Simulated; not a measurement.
Rg, configuration [Rn] 5f14 6d8 7s1 7p2 (a chosen configuration; the ground configuration is not known).

Calculated with a radial shooting solver on a logarithmic mesh with Libxc functionals: scalar-relativistic Kohn-Sham, PBE, spin-polarised, spherical densities, finite nucleus; open shells are filled with parallel spins first (spin-orbit coupling, left out, can overturn this in heavy ions); Fermi nuclear charge, rms radius 6.05 fm (estimated from 0.836 A^(1/3) + 0.57 fm).

Energy parts (eV):
part                       energy
total                 -1245755.57
kinetic                1635534.72
electron-nucleus      -3307712.60
Hartree                 444670.00
exchange-correlation    -18247.69

Orbitals (lengths in bohr, moments of r in powers of bohr):
orbital  occ.  eigenvalue (eV)   <1/r>
1s up       1        -187488.2   182.7
1s down     1        -187488.2   182.7
2s up       1        -37995.19   43.15
2s down     1        -37995.11   43.15
2p up       3        -28740.43   30.99
2p down     3        -28740.35   30.99
3s up       1        -10155.89   15.41
3s down     1        -10155.84   15.41
3p up       3        -7683.400   12.12
3p down     3        -7683.356   12.12
3d up       5        -6151.210   10.92
3d down     5        -6151.145   10.92
4s up       1        -2884.149   6.739
4s down     1        -2884.068   6.739
4p up       3        -2083.827   5.502
4p down     3        -2083.751   5.502
4d up       5        -1500.686   4.924
4d down     5        -1500.598   4.924
4f up       7        -955.0853   4.566
4f down     7        -955.0006   4.566
5s up       1        -740.8181   3.186
5s down     1        -740.6392   3.186
5p up       3        -475.4921   2.612
5p down     3        -475.3310   2.612
5d up       5        -264.4069   2.227
5d down     5        -264.2361   2.227
6s up       1        -134.0148   1.436
6s down     1        -133.4056   1.440
5f up       7         -71.2094   1.779
5f down     7         -70.9074   1.782
6p up       3         -64.1829   1.100
6p down     3         -63.0585   1.107
7s up       1         -13.5784  0.5334
6d up       5         -13.2631  0.7426
6d down     3         -11.3828  0.7526
7s down     0         -11.3148  0.5320
7p up       2          -3.5333  0.3350

The highest occupied level is 7p up at -3.533 eV. The configuration is held as typed, so some empty levels lie below it. The spin density at the nucleus is 1665 e/bohr^3 (1s 3, 2s -4, 3s 4, 4s 4, 5s 2, 6s -81, 7s 1737). Summed over all electrons, <r^2> = 95.79 bohr^2, which gives a Langevin (diamagnetic) susceptibility term of -75.9 x 10^-6 cm^3/mol. The density falls to 0.001 e/bohr^3 at r = 4.97 bohr. The electron density at the nucleus is 3.697e+07 e/bohr^3 (large components only).

Time and hardware: the run behind this took 0.44 s (wall time) on one thread (processor not recorded).
